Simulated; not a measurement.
`CO[SiH](Cl)Cl` + HI → `CO[SiH](Cl)I` + HCl at 298.15 K and 1 bar (ligand exchange at the Si–Cl bond).

Isolated molecules relaxed with PBE0-D4/def2-TZVP; ΔE leaves out vibrations. CCSD(T)/CBS is the MP2 limit (def2-TZVPP, def2-QZVPP) plus CCSD(T) − MP2 in def2-TZVPP, frozen cores. This one scheme is used for every species. def2 core potentials past Kr. For I outer-core shells are correlated without core-valence functions, which leaves a few kJ/mol of doubt a bond. Each species was taken in one conformer, which may not be the lowest.

```tsv
species	CCSD(T)/CBS energy (Eh)	H − E (kJ/mol)	S (J/(mol·K))
`CO[SiH](Cl)Cl`	-1324.41131	166.5	360.8
HI	-298.03592	22.7	206.5
`CO[SiH](Cl)I`	-1162.05764	164.7	384.2
HCl	-460.38127	26.6	186.8
```

H − E and S are ideal-gas, rigid-rotor, harmonic terms from PBE0-D4/def2-TZVP, for one conformer and one mirror image of each species. 1 Eh = 2625.50 kJ/mol, R = 8.31446 J/(mol·K).

Task: By hand: ΔE, ΔH, ΔS and ΔG.

Result: ΔE = (-1162.05764) + (-460.38127) − (-1324.41131) − (-298.03592) = 0.00832 Eh = 21.8 kJ/mol. Δ(H − E) = 164.7 + 26.6 − 166.5 − 22.7 = 2.1, so ΔH = 23.9 kJ/mol. ΔS = 384.2 + 186.8 − 360.8 − 206.5 = 3.7 J/(mol·K). ΔG = 23.9 − 298.15 × (3.7)/1000 = 22.8 kJ/mol.

Task: By hand: the equilibrium constant, and the temperature at which ΔG would vanish if ΔH and ΔS stayed fixed.

Result: log₁₀ K = −ΔG/(RT ln 10) = -4.0. ΔG = 0 at ΔH/ΔS = 6459 K, far beyond where these terms or the molecules hold.

The number of gas molecules stays the same, so ΔS is small and ΔH decides. A doubt of 5 kJ/mol in ΔE shifts log₁₀ K by 0.9 here. Other conformers and mirror images would add mixing entropy, several J/(mol·K) or more a flexible species. These are equilibria of isolated gas molecules and say nothing of rates. Largest T1 diagnostic: 0.010 (customary marks: 0.02 for closed shells, 0.045 for open ones).

Wall times of runs on species here (2 to 9 atoms): CCSD(T)/def2-QZVPP single point (2 runs), 0.95 to 2.6 s each on 2 threads; PBE0-D4/def2-TZVP relaxation (4 runs), 0.65 to 96 s each on 2 to 4 threads; MP2/def2-QZVPP single point (2 runs), 18 to 37 s each on 4 threads; PBE0-D4/def2-TZVP vibrational analysis (4 runs), 1.5 s to 4.9 min each on 2 to 4 threads. The processor was Arm Neoverse V1 (where recorded). Some hosts were shared with other jobs. The program was a development build.
